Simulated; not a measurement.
Species: Pu IV. Configuration: [Rn] 5f5.

All-electron calculation, Dirac Kohn-Sham, PBE, spin-unpolarised, spherical densities, finite nucleus; open shells fill j = l - 1/2 first; Fermi nuclear charge, rms radius 5.8948 fm. Program: a radial shooting solver on a logarithmic mesh with Libxc functionals.

Energy parts (hartree):
| part | energy |
|---|---|
| total | -29668.3225 |
| kinetic | 36704.7784 |
| electron-nucleus | -76826.4284 |
| Hartree | 10950.6574 |
| exchange-correlation | -497.3300 |

Orbitals (lengths in bohr, moments of r in powers of bohr; <r^-3> diverges for s and p1/2; r(max) is where P^2 peaks):
| orbital | occ. | eigenvalue (hartree) | r(max) | <r^-3> |
|---|---|---|---|---|
| 1s1/2 | 2 | -4479.584 | 0.007818 | - |
| 2s1/2 | 2 | -844.3018 | 0.04700 | - |
| 2p1/2 | 2 | -815.7568 | 0.03331 | - |
| 2p3/2 | 4 | -659.1763 | 0.04250 | 38220 |
| 3s1/2 | 2 | -215.3065 | 0.1328 | - |
| 3p1/2 | 2 | -202.0863 | 0.1227 | - |
| 3p3/2 | 4 | -165.8061 | 0.1409 | 9569 |
| 3d3/2 | 4 | -144.6573 | 0.1082 | 1707 |
| 3d5/2 | 6 | -137.3825 | 0.1130 | 1297 |
| 4s1/2 | 2 | -56.23233 | 0.2951 | - |
| 4p1/2 | 2 | -50.19054 | 0.2907 | - |
| 4p3/2 | 4 | -40.62903 | 0.3258 | 2555 |
| 4d3/2 | 4 | -30.95784 | 0.3132 | 429.5 |
| 4d5/2 | 6 | -29.21061 | 0.3232 | 317.3 |
| 4f5/2 | 6 | -16.48833 | 0.2735 | 79.39 |
| 4f7/2 | 8 | -16.02449 | 0.2779 | 74.09 |
| 5s1/2 | 2 | -13.30845 | 0.6099 | - |
| 5p1/2 | 2 | -10.91678 | 0.6259 | - |
| 5p3/2 | 4 | -8.59508 | 0.6979 | 617.7 |
| 5d3/2 | 4 | -5.07429 | 0.7500 | 86.69 |
| 5d5/2 | 6 | -4.72814 | 0.7734 | 63.08 |
| 5f5/2 | 5 | -1.04616 | 0.9738 | 7.489 |
| 5f7/2 | 0 | -1.00475 | 0.9930 | 6.803 |
| 6s1/2 | 2 | -2.74303 | 1.292 | - |
| 6p1/2 | 2 | -2.03848 | 1.404 | - |
| 6p3/2 | 4 | -1.65000 | 1.595 | 99.54 |

The highest occupied level is 5f5/2 at -28.468 eV. The electron density at the nucleus is 7.244e+06 e/bohr^3. Summed over all electrons, <r^2> = 51.18 bohr^2, which gives a Langevin (diamagnetic) susceptibility term of -40.5 x 10^-6 cm^3/mol.

The run behind this took 0.18 s of wall time on one thread (processor not recorded).
